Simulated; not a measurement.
Results of a calculation; reference values are marked as such.
Correlation energies from several functionals, in hartree. Species: Mc [Rn] 5f14 6d10 7s2 7p3; Cd [Kr] 4d10 5s2; Be [He] 2s2. Level of theory: non-relativistic Kohn-Sham, LDA (Slater exchange, Perdew-Wang correlation), spin-polarised, spherical densities, point nucleus (a radial shooting solver on a logarithmic mesh with Libxc functionals). Every spin shell is full or empty, so the densities are truly spherical. Functionals are evaluated on that one density, not self-consistently.

\begin{tabular}{lrrr}
functional & Mc & Cd & Be \\ \hline
PW92 & -12.518 & -4.5507 & -0.22370 \\
VWN5 & -12.566 & -4.5705 & -0.22443 \\
Chachiyo & -12.395 & -4.4895 & -0.21851 \\
PBE & -7.6173 & -2.5332 & -0.085081 \\
PBEsol & -8.4605 & -2.8702 & -0.10417 \\
LYP & -6.3915 & -2.4253 & -0.095101 \\
PW91 & -8.1357 & -2.7364 & -0.093801 \\
AM05 & -11.885 & -4.2347 & -0.19583 \\
TPSS & -7.6093 & -2.5359 & -0.086618 \\
revTPSS & -7.6621 & -2.5685 & -0.092238 \\
SCAN & -7.6722 & -2.5409 & -0.083368 \\
r2SCAN & -7.6740 & -2.5564 & -0.083546 \\
\end{tabular}

Timing: 3 timed runs behind this took 0.08 to 0.36 s of wall time each, on one thread (processor not recorded).
